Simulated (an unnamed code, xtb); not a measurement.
**C4H11NSi2: 4 structures ranked**

4 gas-phase structures of C4H11NSi2, from a drawn sample of its isomers (lower ones may exist). Each was relaxed with GFN2-xTB; where two conformers were screened, the lower at r2SCAN-D4/def2-SVP is listed:

A. `C#CCC[SiH2]N[SiH3]`, a singlet
B. `C=CN1[SiH2]CC[SiH2]1`, a singlet
C. `C#C[C@@H](C)[SiH2]N[SiH3]`, a singlet
D. `C=C1CN([SiH2]C)[SiH2]1`, a singlet

Task: Which do you expect lowest at r2SCAN-D4/def2-SVP, and how would the others follow?

Result: Calculated order at r2SCAN-D4/def2-SVP: B (0.0), D (92.4), C (162.8), A (167.9) kJ/mol.

Energies above the lowest of each column, in kJ/mol; the last columns are at B3LYP-D3(BJ)/def2-SVP geometries and were run for some of them only (a dash: not run or not comparable):

```
structure  GFN2-xTB  HF/STO-3G  r2SCAN-D4/def2-SVP  B3LYP-D3(BJ)/def2-SVP  CCSD(T)/def2-SVP + ΔMP2/def2-TZVPP
        B       0.0        0.0                 0.0                    0.0                                 0.0
        D      70.8      114.1                92.4                   87.5                                79.9
        C     118.0      219.9               162.8                  145.6                               126.7
        A     122.1      226.1               167.9                      –                                   –
```

Every level run on B puts it lowest or level with the lowest. Flexible structures stand in one conformer each, not always the lowest. Frequencies (GFN2-xTB) were run for B, C, D alone. ΔMP2 is the change of the MP2 energy from the smaller to the larger basis.

Over these structures GFN2-xTB departs from r2SCAN-D4/def2-SVP by 17.2 kJ/mol on average once a common shift is removed. The r2SCAN-D4/def2-SVP energy: about 2.7 s on a shared host (unnamed code, xtb 6.7.1).

Hardware used for the timed runs behind this: 4 threads of Arm Neoverse V1. The machines were shared with other jobs. The unnamed code was a development build.
